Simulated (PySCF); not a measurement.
Species: Ag(NCMe)Cl, C2H3AgClN (singlet state).
Structure used (PBE0-D3(BJ)/def2-SVP), in Å, numbered top down from 1:
```
atom  x, y, z in Å
Ag1   -0.007    0.013   -2.862
N2    -0.004    0.006   -0.778
C3    -0.001    0.000    0.375
C4     0.004   -0.008    1.822
H5     0.266    0.991    2.200
H6     0.741   -0.736    2.189
H7    -0.992   -0.284    2.197
Cl8   -0.008    0.020   -5.144
```

Method used: PySCF 2.14.0, density-fitted response routines, TDDFT PBE0/def2-SVPD, vertical, gas phase, core orbitals frozen in the response, def2 core potentials past Kr. Spin–orbit coupling is left out.

Transition dipole moments from the ground state, in atomic units and in the frame of the coordinates above (overall signs are arbitrary), for the states with f of 0.002 or more among the lowest 9:

```csv
state,E (eV),μx,μy,μz
S4,5.094,-0.001,0.003,-0.980
S5,5.153,0.231,0.001,0.013
S6,5.154,0.001,-0.231,0.010
S7,5.256,0.448,-0.042,-0.005
S8,5.256,-0.042,-0.448,-0.004
S9,5.812,0.001,-0.003,0.775
```

(1) Work out the oscillator strengths.

(2) Label these states by symmetry in C3v.

(3) What angle do the transition dipoles of S4 and S9 make?

(4) What peak molar absorption coefficient would the strongest computed level give as a lone Gaussian band 0.4 eV wide at half height?

## Answers

(1) f = (2/3) ΔE |μ|² with ΔE in hartree (27.2114 eV).

| state | \|μ\|² (au) | \|μ\| (D) | f |
| --- | --- | --- | --- |
| S4 | 0.961 | 2.49 | 0.120 |
| S5 | 0.053 | 0.59 | 0.007 |
| S6 | 0.053 | 0.59 | 0.007 |
| S7 | 0.203 | 1.14 | 0.026 |
| S8 | 0.203 | 1.14 | 0.026 |
| S9 | 0.601 | 1.97 | 0.086 |

(2) The ground state is totally symmetric, so the direction of μ fixes the label. Polarised along the main axis, so A1: S4 and S9. Polarised across the main axis, so E: S5, S6, S7 and S8.

(3) |cos θ| = |μa·μb| / (|μa| |μb|) = 1.00, so θ ≈ 0° (taken between 0 and 90°, since the signs are arbitrary).

(4) ε(max) = 2.175×10⁸ f / FWHM, with the width in cm⁻¹. S4: 2.175×10⁸ × 0.1200 / 3226 ≈ 8100 L mol⁻¹ cm⁻¹.

S5/S6 and S7/S8 coincide within about 0.01 eV; within a degenerate level the directions of the single components are arbitrary.

The run took 11 s on x86-64 server, one thread, no GPU, on a shared host.
